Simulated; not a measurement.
All-electron atom: Bi I in [Xe] 4f14 5d9 6s2 6p3 5f1 (not the ground configuration). Calculated with a radial shooting solver on a logarithmic mesh with Libxc functionals: Dirac Kohn-Sham, LDA (Slater exchange, Perdew-Wang correlation), spin-unpolarised, spherical densities, point nucleus; open shells are shared between the two j in proportion to 2j + 1.

Radial electron density D(r) = 4 pi r^2 rho(r):

```
   r/bohr * D(r) (the largest magnitude, 156, reaches the edge; | marks zero)
0.0007287 |  *
 0.000869 |   *
 0.001045 |    *
 0.001246 |      *
 0.001497 |       *
   0.0018 |          *
 0.002146 |            *
 0.002579 |                *
 0.003076 |                   *
 0.003697 |                       *
 0.004409 |                            *
 0.005299 |                                *
  0.00637 |                                    *
 0.007595 |                                        *
  0.00913 |                                          *
  0.01089 |                                          *
  0.01309 |                                         *
  0.01573 |                                       *
  0.01876 |                                      *
  0.02255 |                                     *
  0.02688 |                                        *
  0.03232 |                                             *
  0.03884 |                                                   *
  0.04632 |                                                      *
  0.05568 |                                                     *
  0.06639 |                                                *
   0.0798 |                                           *
  0.09516 |                                            *
   0.1144 |                                                *
   0.1375 |                                                   *
   0.1639 |                                              *
   0.1971 |                                   *
    0.235 |                             *
   0.2825 |                               *
   0.3395 |                                  *
   0.4049 |                               *
   0.4866 |                      *
   0.5803 |              *
   0.6975 |          *
   0.8318 |        *
   0.9998 |      *
    1.202 |    *
    1.433 |  *
    1.723 | *
    2.054 |*
    2.469 |*
    2.968 |*
    3.539 *
    4.254 *
    5.072 *
    6.097 *
    7.329 *
    8.739 *
     10.5 *
    12.53 *
    15.06 *
    17.95 *
    21.58 *
    25.94 *
    30.93 *
    37.18 *
```

D(r) has 5 maxima, at r = 0.0105, 0.0486, 0.135, 0.345, 16.1 bohr, and minima at 0.0210, 0.0864, 0.247, 7.21 bohr, inside which lie 2.05, 11.02, 30.17, 82.01 electrons.

Timing: the calculation behind this took 0.29 s (wall time) on one thread of Arm Neoverse N1. The host was shared with other jobs, which can slow a run.
